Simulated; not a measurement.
Results of a calculation; reference values are marked as such.
Code: a radial shooting solver on a logarithmic mesh with Libxc functionals. Model: scalar-relativistic Kohn-Sham, PBE, spin-polarised, spherical densities, finite nucleus; open shells are filled with parallel spins first (spin-orbit coupling, left out, can overturn this in heavy ions); Fermi nuclear charge, rms radius of each element as measured or else 0.836 A^(1/3) + 0.57 fm. Response by self-consistent Sternheimer equations with the Hartree and adiabatic LDA kernel, the relativistic mass of each level held fixed and spin-orbit coupling left out. For heavy and open-shell atoms this level of theory can miss by tens of per cent. Estimate the static dipole polarisabilities of Mn ([Ar] 3d5 4s2) and No ([Rn] 5f14 7s2) and the C6 coefficients of the three pairs.

Answer. alpha = 68.99 and 109.2 bohr^3; C6 = 646.2 (Mn-Mn), 973.6 (Mn-No), 1471 (No-No) hartree bohr^6.

Timing: of two timed runs behind this, the shorter needed 1.4 s of wall time and the longer 7.1 s, on one thread (processor not recorded).
